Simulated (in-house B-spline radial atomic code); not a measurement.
Ionisation energies along the 72-electron series, configuration 1s2 2s2 2p6 3s2 3p6 3d10 4s2 4p6 4d10 4f14 5s2 5p6 5d3/2(4), as differences of self-consistent energies. Dirac energy differences include first-order Breit, QED and recoil terms. NIST's values go from ground level to ground level; the uncertainty of those that are theory runs from under 0.1 % in few-electron ions to several per cent in heavy many-electron ones. Computed with an all-electron radial atomic-structure program (B-spline basis): Dirac-Hartree-Fock, jj configuration that fills j = l - 1/2 first, finite nuclei.

A number in brackets counts the electrons of a j subshell.

```json
{"ion": "Rn14+", "configuration after": "[Xe] 4f14 5d3/2(3)", "ionisation energy (eV)": "293.0", "IE/(q+1)² (eV)": "1.3024", "-ε less Coulomb ΔSCF (eV)": "0.70913", "Breit and QED recoil part (eV)": "-0.12852", "tabulated value (eV)": "293", "tabulated kind": "tabulated theory", "computed minus tabulated (eV)": "0.0"}
{"ion": "Fr15+", "configuration after": "[Xe] 4f14 5d3/2(3)", "ionisation energy (eV)": "324.0", "IE/(q+1)² (eV)": "1.2656", "-ε less Coulomb ΔSCF (eV)": "0.71157", "Breit and QED recoil part (eV)": "-0.1495", "tabulated value (eV)": "324", "tabulated kind": "tabulated theory", "computed minus tabulated (eV)": "0.0"}
{"ion": "Ra16+", "configuration after": "[Xe] 4f14 5d3/2(3)", "ionisation energy (eV)": "356.2", "IE/(q+1)² (eV)": "1.2324", "-ε less Coulomb ΔSCF (eV)": "0.71432", "Breit and QED recoil part (eV)": "-0.17208", "tabulated value (eV)": "356", "tabulated kind": "tabulated theory", "computed minus tabulated (eV)": "0.2"}
{"ion": "Ac17+", "configuration after": "[Xe] 4f14 5d3/2(3)", "ionisation energy (eV)": "389.6", "IE/(q+1)² (eV)": "1.2024", "-ε less Coulomb ΔSCF (eV)": "0.71731", "Breit and QED recoil part (eV)": "-0.19629", "tabulated value (eV)": "390", "tabulated kind": "tabulated theory", "computed minus tabulated (eV)": "-0.4"}
{"ion": "Th18+", "configuration after": "[Xe] 4f14 5d3/2(3)", "ionisation energy (eV)": "424.2", "IE/(q+1)² (eV)": "1.1751", "-ε less Coulomb ΔSCF (eV)": "0.7205", "Breit and QED recoil part (eV)": "-0.22217", "tabulated value (eV)": "424", "tabulated kind": "tabulated theory", "computed minus tabulated (eV)": "0.2"}
{"ion": "Pa19+", "configuration after": "[Xe] 4f14 5d3/2(3)", "ionisation energy (eV)": "460.0", "IE/(q+1)² (eV)": "1.1501", "-ε less Coulomb ΔSCF (eV)": "0.72386", "Breit and QED recoil part (eV)": "-0.24975", "tabulated value (eV)": "460", "tabulated kind": "tabulated theory", "computed minus tabulated (eV)": "0.0"}
{"ion": "U20+", "configuration after": "[Xe] 4f14 5d3/2(3)", "ionisation energy (eV)": "497.1", "IE/(q+1)² (eV)": "1.1272", "-ε less Coulomb ΔSCF (eV)": "0.72737", "Breit and QED recoil part (eV)": "-0.27911", "tabulated value (eV)": "497", "tabulated kind": "tabulated theory", "computed minus tabulated (eV)": "0.1"}
{"ion": "Np21+", "configuration after": "[Xe] 4f14 5d3/2(3)", "ionisation energy (eV)": "535.3", "IE/(q+1)² (eV)": "1.1061", "-ε less Coulomb ΔSCF (eV)": "0.731", "Breit and QED recoil part (eV)": "-0.31023", "tabulated value (eV)": "535", "tabulated kind": "tabulated theory", "computed minus tabulated (eV)": "0.3"}
{"ion": "Pu22+", "configuration after": "[Xe] 4f14 5d3/2(3)", "ionisation energy (eV)": "574.8", "IE/(q+1)² (eV)": "1.0866", "-ε less Coulomb ΔSCF (eV)": "0.73473", "Breit and QED recoil part (eV)": "-0.34321", "tabulated value (eV)": "575", "tabulated kind": "tabulated theory", "computed minus tabulated (eV)": "-0.2"}
{"ion": "Am23+", "configuration after": "[Xe] 4f14 5d3/2(3)", "ionisation energy (eV)": "615.5", "IE/(q+1)² (eV)": "1.0686", "-ε less Coulomb ΔSCF (eV)": "0.73854", "Breit and QED recoil part (eV)": "-0.37806", "tabulated value (eV)": "616", "tabulated kind": "tabulated theory", "computed minus tabulated (eV)": "-0.5"}
```

Timing: 20 timed runs behind this needed 0.73 to 1.3 s of wall time each (median 1.1 s), on one thread (processor not recorded).
